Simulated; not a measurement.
`CO[SiH2][GeH3]` + `O[AsH2]` → `O[AsH][GeH3]` + `CO[SiH3]` at 500 K and 1 bar (cleavage of the Ge–Si bond).

Gas-phase electronic energies from the program, PBE0-D4/def2-TZVP geometries. CCSD(T)/CBS is the MP2 limit (def2-TZVPP, def2-QZVPP) plus CCSD(T) − MP2 in def2-TZVPP, frozen cores. For As, Ge outer-core shells are correlated without core-valence functions, which leaves a few kJ/mol of doubt a bond. Scalar relativity is left out up to krypton. Each species was taken in one conformer, which may not be the lowest.

| species | CCSD(T)/CBS energy (Eh) | H − E (kJ/mol) | S (J/(mol·K)) |
| --- | --- | --- | --- |
| `CO[SiH2][GeH3]` | -2483.24690 | 269.0 | 447.7 |
| `O[AsH2]` | -2311.97217 | 101.4 | 296.8 |
| `O[AsH][GeH3]` | -4389.29663 | 159.8 | 396.4 |
| `CO[SiH3]` | -405.93001 | 211.0 | 345.4 |

H − E and S are ideal-gas, rigid-rotor, harmonic terms from PBE0-D4/def2-TZVP, for one conformer and one mirror image of each species. 1 Eh = 2625.50 kJ/mol, R = 8.31446 J/(mol·K).

Task: By hand: ΔE, ΔH, ΔS and ΔG.

Result: ΔE = (-4389.29663) + (-405.93001) − (-2483.24690) − (-2311.97217) = -0.00757 Eh = -19.9 kJ/mol. Δ(H − E) = 159.8 + 211.0 − 269.0 − 101.4 = 0.4, so ΔH = -19.5 kJ/mol. ΔS = 396.4 + 345.4 − 447.7 − 296.8 = -2.7 J/(mol·K). ΔG = -19.5 − 500 × (-2.7)/1000 = -18.1 kJ/mol.

Task: By hand: the equilibrium constant, and the temperature at which ΔG would vanish if ΔH and ΔS stayed fixed.

Result: log₁₀ K = −ΔG/(RT ln 10) = 1.9. ΔG = 0 at ΔH/ΔS = 7222 K, far beyond where these terms or the molecules hold.

The number of gas molecules stays the same, so ΔS is small and ΔH decides. A doubt of 5 kJ/mol in ΔE shifts log₁₀ K by 0.5 here. Other conformers and mirror images would add mixing entropy, several J/(mol·K) or more a flexible species. Modes under 60 cm⁻¹, often nearly free rotors, make the harmonic entropy too high. These are equilibria of isolated gas molecules and say nothing of rates. Largest T1 diagnostic: 0.012 (customary marks: 0.02 for closed shells, 0.045 for open ones).

Wall times of runs on species here (5 to 12 atoms): PBE0-D4/def2-TZVPP single point (4 runs), 1.1 to 3.7 s each; MP2/def2-QZVPP single point (4 runs), 6.5 to 29 s each; PBE0-D4/def2-TZVP relaxation (4 runs), 8 to 44 s each; CCSD(T)/def2-TZVPP single point (4 runs), 9 s to 3.8 min each; PBE0-D4/def2-TZVP vibrational analysis (4 runs), 28 s to 2.8 min each. They ran on 2 to 4 threads of Arm Neoverse V1 (where recorded). Some hosts were shared, so the times are rough. The program was a development build.
